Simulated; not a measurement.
## Energy profile

The step: BNH₄ ([BH2][NH2]) + CH₄O ([CH3][OH]) → CH₅BO ([BH2][O][CH3]) + NH₃ (still joined by a long B–N bond); bonds formed: B1–O6, N2–H5; bonds broken: H5–O6; bonds weakened to dative contacts: B1–N2 (atoms numbered as in the saddle structure below).

```
atom    x (Å)    y (Å)    z (Å)
  B1  -0.9467  -0.3682   0.2651
  N2   0.0447  -1.2720   1.0704
  H3  -1.1418  -0.7628  -0.8591
  H4  -1.9076  -0.0057   0.8906
  H5   0.6536  -0.1061   0.7638
  O6   0.1396   0.8059   0.2346
  C7   0.6480   1.2307  -1.0127
  H8  -0.1766  -1.4512   2.0390
  H9   0.3569  -2.1234   0.6280
 H10   1.5004   1.8914  -0.8424
 H11   0.9578   0.3802  -1.6298
 H12  -0.1284   1.7811  -1.5473
```

Electronic energies by CCSD(T) at an estimated basis limit (MP2 extrapolated from triple and quadruple zeta, plus CCSD(T) − MP2 in triple zeta), on PBE0-D4/def2-TZVP structures; CH₈BNO, closed shell; no counterpoise correction. Basis: def2-TZVPP and def2-QZVPP; cores frozen in the correlated methods. Extrapolation: Hartree–Fock as exp(−7.88 √X), correlation as X^−2.97.

**Question.** Give the profile in kJ/mol, counted from the separated reactants. (To be estimated.)

**Answer.** The calculation gives:
```csv
point,kJ/mol
"separated: BNH₄ (linked as [BH2][NH2]; B1, N2, H3, H4, H8, H9; singlet) + CH₄O (linked as [CH3][OH]; H5, O6, C7, H10, H11, H12; singlet)",0.0
start structure,-19.9
saddle,45.1
end structure,-54.9
"separated: CH₅BO (linked as [BH2][O][CH3]; B1, H3, H4, O6, C7, H10, H11, H12; singlet) + NH₃ (N2, H5, H8, H9; singlet)",-7.0
```

No T1 diagnostic of these runs exceeds 0.014.

The step is the kind of ligand exchange by which a precursor binds to a hydroxyl group, or is hydrolysed, in atomic layer deposition of oxides.

For scale, one of the runs: CCSD(T)/def2-TZVPP, 236 basis functions, launched by `dft run in.yaml --threads 4 --pin off --events-out ev --progress --plain --max-ram 9574MiB`. Hardware: 4 CPU threads of an Intel Xeon, shared host. Wall time 2.1 min; peak host memory 4.6 GiB.
